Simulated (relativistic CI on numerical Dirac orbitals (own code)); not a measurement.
One change at a time: Bh87+

Base calculation: Dirac-Coulomb-Breit CI, separate exchange-only KLI orbitals for each configuration, QED by a radiative potential, unscaled Slater integrals.

Configuration list (outside the closed core [Ne]): 3s2 3p6 3d2, 3s2 3p5 3d3, 3s 3p6 3d3, 3s2 3p6 3d 4s, 3s2 3p6 3d 4p, 3s2 3p6 3d 4d, 3s2 3p5 3d2 4s, 3s2 3p6 3d 4f, 3s2 3p5 3d2 4p, 3s2 3p6 4s2, 3s2 3p6 4s 4p, 3s2 3p5 3d2 4d, 3s2 3p6 3d 5s, 3s 3p6 3d2 4s, 3s2 3p6 3d 5p, 3s2 3p6 4p 4d, 3s2 3p6 3d 5d, 3s2 3p6 3d 5f, 3s 3p6 3d2 4p, 3s2 3p6 3d 5g, 3s2 3p6 3d 6p, 3s2 3p6 3d 6f, 3p6 3d4, 3p5 3d5, 3p5 3d4 4s, 3s2 3p6 4s 4d, 3s2 3p5 4s2 4d, 3s2 3p6 4p2, 3s2 3p5 4s 4p2, 3p6 3d3 4s, 3p5 3d3 4s2, 3s 3p6 3d 4s2, 3s 3p6 4s2 4p, 3s 3p6 4s2 4d. Double excitations out of closed p, d and f shells are left out; levels of such configurations are missing from the list, as are those of other unlisted configurations, and high levels can miss mixing partners. These lack a partner that the ground configuration has and come out too high: 3s2 3p5 3d2 4p, 3s2 3p5 3d2 4d.

Variants: (1) QED terms removed; (2) non-relativistic limit. Shifts of the energy above 3s2 3p6 3d2 3F_2, in eV, for the lowest level and the first level of each name with at least 55 % of one term (blank where a level changes its place among those of its configuration and J or its character, or is not in the variant):

| Level | Base | Δ(1) | Δ(2) |
| --- | --- | --- | --- |
| 3s2 3p6 3d2 3F_2 | 0.00 | 0.00 | 0.00 |
| 3s2 3p6 3d2 3P_0 | 41.80 | 0.00 | -19.84 |
| 3s2 3p6 3d2 3F_3 | 413.61 | -0.85 | -413.61 |
| 3s2 3p6 3d2 1G_4 | 435.04 | -0.85 |  |
| 3s2 3p6 3d2 3P_1 | 440.74 | -0.84 | -418.78 |
| 3s2 3p6 3d2 3F_4 | 839.63 | -1.69 |  |
| 3s2 3p6 3d2 1S_0 | 895.23 | -1.68 | -819.63 |
| 3s2 3p5 3d3 3I°_7 | 1282.46 | +2.97 | -871.20 |

At this charge energies of transitions that change n are usually good to better than 1 %, and those within a shell (Δn = 0) to a few per cent.

Ionisation energy from the two ground configurations alone: base 13070.3 eV. The NIST ASD value (theoretical) is 13070 eV.

LS names give the leading component of a level, which can be under half, so a name can repeat, a term be missing and a line seem to break the LS rules.

Timing: 3 timed runs behind this needed 2.3 to 5.4 s of wall time each, on one thread of Intel Xeon Platinum 8259CL (Skylake/Cascade Lake). The hosts were shared, so the times are rough.
